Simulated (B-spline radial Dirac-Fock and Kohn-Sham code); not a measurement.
Model: Dirac-Fock energy differences between relaxed states, corrected for Breit and QED terms. Program: a radial B-spline solver. Free atoms and ions in their tabulated ground configurations, energies from the vacuum level.

Question: Order these levels by binding energy, lowest first.
A. Rf²⁺ 4f5/2
B. Rn⁴⁺ 4s
C. Pr³⁺ 3p3/2
D. Fm⁶⁺ 4d5/2
E. Pr⁺ 3d3/2
F. Br⁶⁺ 2p3/2

Answer: A (740.9 eV), E (960.0 eV), D (1106.0 eV), B (1151.3 eV), C (1281.1 eV), F (1655.8 eV).

Question: Order these levels by binding energy, lowest first.
A. Te²⁺ 4p1/2
B. Sn 4s
C. Si⁺ 2s
D. Dy 4d5/2
E. Ge 3s
F. Am⁵⁺ 5d5/2

Answer: B (154.4 eV), A (159.2 eV), D (163.3 eV), C (172.5 eV), F (181.7 eV), E (193.4 eV).

Question: Order these levels by binding energy, lowest first.
A. No⁺ 5d5/2
B. Cm⁶⁺ 6p3/2
C. Rb⁴⁺ 4s
D. Sm⁴⁺ 4d3/2
E. Sb⁴⁺ 4p1/2
F. Ir⁵⁺ 4f5/2

Answer: C (85.76 eV), B (94.96 eV), F (140.5 eV), A (162.2 eV), E (168.9 eV), D (197.8 eV).

Values without a named source are computed, but for edge energies of neutral atoms, which are taken from tables.
